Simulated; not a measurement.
Results of a calculation; reference values are marked as such.
All-electron atom: neutral copper in [Ar] 3d10 4s1.

Code: a radial shooting solver on a logarithmic mesh with Libxc functionals. Model: non-relativistic Kohn-Sham, TPSS, spin-polarised, spherical densities, point nucleus; open shells are filled with parallel spins first; meta-GGA in the generalised Kohn-Sham scheme.

Energy parts (hartree):
total: -1640.56820
kinetic: 1639.37656
electron-nucleus: -3926.91930
Hartree: 714.18150
exchange-correlation: -67.20697

Orbitals (lengths in bohr, moments of r in powers of bohr):
orbital,occ.,eigenvalue (hartree),<r^4>,<1/r>,<r^2>
1s up,1,-322.0176,0.00003575,28.52,0.003746
1s down,1,-322.0166,0.00003575,28.52,0.003746
2s up,1,-38.33054,0.007771,6.200,0.06696
2s down,1,-38.33214,0.007772,6.199,0.06697
2p up,3,-33.54761,0.005635,6.155,0.05288
2p down,3,-33.54870,0.005636,6.155,0.05289
3s up,1,-4.11871,0.5975,1.957,0.6034
3s down,1,-4.12114,0.5945,1.957,0.6025
3p up,3,-2.63096,0.8182,1.823,0.6748
3p down,3,-2.63281,0.8085,1.825,0.6725
3d up,5,-0.18809,10.06,1.362,1.612
3d down,5,-0.18189,8.315,1.386,1.486
4s up,1,-0.17632,191.4,0.4397,10.22
4s down,0,-0.13344,242.0,0.4249,11.30

The highest occupied level is 4s up at -4.798 eV. Spin moment in Bohr magnetons: 1. Summed over all electrons, <r^2> = 31.42 bohr^2, which gives a Langevin (diamagnetic) susceptibility term of -24.9 x 10^-6 cm^3/mol. For comparison, the ionisation energy in NIST's Atomic Spectra Database is 7.726 eV (measured). In exact Kohn-Sham theory the highest level is minus the ionisation energy, but local and semilocal functionals leave it too shallow, through self-interaction and a potential that decays too fast; potentials with the right tail come closer. The density falls to 0.001 e/bohr^3 at r = 4.10 bohr. The spin density at the nucleus is 4.871 e/bohr^3 (1s 0.048, 2s 0.078, 3s -0.064, 4s 4.809), a Fermi contact field of 255 T. The electron density at the nucleus is 1.664e+04 e/bohr^3. Virial ratio -V/T = 2.00073.

Timing: the calculation behind this took 0.19 s of wall time on one thread of Arm Neoverse V1. The host was shared with other jobs.
